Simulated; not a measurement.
Ionisation ladder of nitrogen, from N to N6+. Each ion is in the ground configuration listed by NIST, and IE = E(next ion) - E(this ion), with E = 0 for the bare nucleus. Method: Dirac Kohn-Sham, PBE, spin-unpolarised, spherical densities, point nucleus; open shells are shared between the two j in proportion to 2j + 1; computed with a radial shooting solver on a logarithmic mesh with Libxc functionals.

species,configuration,E (hartree),"IE, Delta-SCF (eV)",<r> HOMO (bohr),"IE, NIST (eV)",kind,error (eV)
N,[He] 2s2 2p3,-54.45304,13.591,1.48,14.534,exp.,-0.943
N+,[He] 2s2 2p2,-53.95357,28.854,1.28,29.601,semi-emp.,-0.748
N2+,[He] 2s2 2p1,-52.89323,47.082,1.14,47.445,semi-emp.,-0.363
N3+,[He] 2s2,-51.16299,77.819,1.10,77.474,exp.,+0.345
N4+,[He] 2s1,-48.30321,97.107,1.05,97.890,exp.,-0.783
N5+,[He],-44.73459,560.78,0.227,552.07,theory,+8.7
N6+,1s1,-24.12623,656.51,0.217,667.05,theory,-10.5

Reference values: NIST Atomic Spectra Database (exp. = measured, semi-emp. = semi-empirical, theory = theoretical value adopted there). The ionisation energy per charge of the ion left behind rises most, in proportion, at N5+ ([He]), from 19.421 to 93.464 eV. Against the entries that are not theoretical the mean signed error is -2.0 % and the largest -6.5 %. Spin polarisation and multiplet splitting are left out, so open shells lie too high by an amount that depends on their filling.

Beside tabulated values, note that spin-unpolarised runs miss the spin-polarisation part of the exchange energy of open shells.

Run times: 7 timed runs behind this took 0.02 to 0.04 s of wall time each (median 0.03 s), on one thread (processor not recorded).
